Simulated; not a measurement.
Reaction (substitution at a C–B bond): `OC[BH][AlH2]` + `NC=C=O` → `O=C=CNCO` + `[BH2][AlH2]`

Gas-phase electronic energies from the program, PBE0-D4/def2-TZVP geometries. CCSD(T)/CBS is the MP2 limit (def2-TZVPP, def2-QZVPP) plus CCSD(T) − MP2 in def2-TZVPP, frozen cores. This one scheme is used for every species. Functionals use def2-TZVPP. Each species was taken in one conformer, which may not be the lowest.

Is it downhill or uphill in electronic energy at CCSD(T)/CBS, and by how much? (Estimate.)

Computed: Uphill: ΔE = +48.4 kJ/mol.

What do these levels give: PBE-D4, ωB97X-V, PBE, HF/def2-TZVPP, CCSD(T)/def2-TZVPP, MP2/def2-QZVPP? (An estimate is asked.)

The program gave: PBE-D4 56.1, ωB97X-V 46.8, PBE 57.4, HF/def2-TZVPP 37.9, CCSD(T)/def2-TZVPP 44.8, MP2/def2-QZVPP 47.9 kJ/mol.

Largest T1 diagnostic among the species: 0.015.

In def2-TZVPP, CCSD(T) changes the Hartree–Fock value by +6.8 kJ/mol (the triples alone add +0.2 kJ/mol) and MP2 changes it by +7.8 kJ/mol. From PBE to PBE0 (25 % exact exchange), in def2-TZVPP and without D4, ΔE moves by −3.3 kJ/mol.

Wall times of runs on species here (6 to 11 atoms): PBE-D4/def2-TZVPP single point (4 runs), 0.7 to 3.2 s each on 2 to 4 threads; CCSD(T)/def2-QZVPP single point, 3.7 min on 2 threads. They ran on various Arm Neoverse and Intel Xeon processors. The hosts were shared, so the times are rough. The program was a development build.
